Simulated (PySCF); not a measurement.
C₅H₈OSi.
SMILES: `C#CC(=C)CO[SiH3]`

Torsions of this conformer, `[CH:1]#[C:2][C:3](=[CH2:4])[CH2:5][O:6][SiH3:7]`: C2–C3–C5–O6 180°, C3–C5–O6–Si7 173°.

The closed-shell ground state was solved at several levels (PySCF, density fitting, gas phase, non-relativistic). Isolated species at its PBE0-D3(BJ)/def2-SVP geometry (one conformer only).

```json
{"level": "mPW1PW91/pcSseg-1", "basis functions": "166", "HOMO (eV)": "-7.07", "LUMO (eV)": "-0.78", "gap (eV)": "6.29", "dipole (D)": "0.91"}
{"level": "PBE0/pcSseg-1", "basis functions": "166", "HOMO (eV)": "-7.05", "LUMO (eV)": "-0.76", "gap (eV)": "6.29", "dipole (D)": "0.91"}
```

What might wB97X-D/def2-SVPD (211 basis functions) give for the same quantities?

HOMO -8.86 eV, LUMO 0.93 eV, gap 9.79 eV, dipole 0.81 D.

How far do the dipole and the HOMO energy spread over the levels?

The dipole runs from 0.81 to 0.91 D (mean 0.88 D) and the HOMO from -8.86 to -7.05 eV.

Wall-clock times with 15 atoms in the input: mPW1PW91/pcSseg-1 NMR shielding, 55 s; PBE0/pcSseg-1 NMR shielding, 78 s; TDDFT wB97X-D/def2-SVPD, 6.6 min. They ran on one thread of Intel Xeon at 2.5 GHz. Each time covers all that its run computed. The hosts were shared with other jobs, which can slow a run.
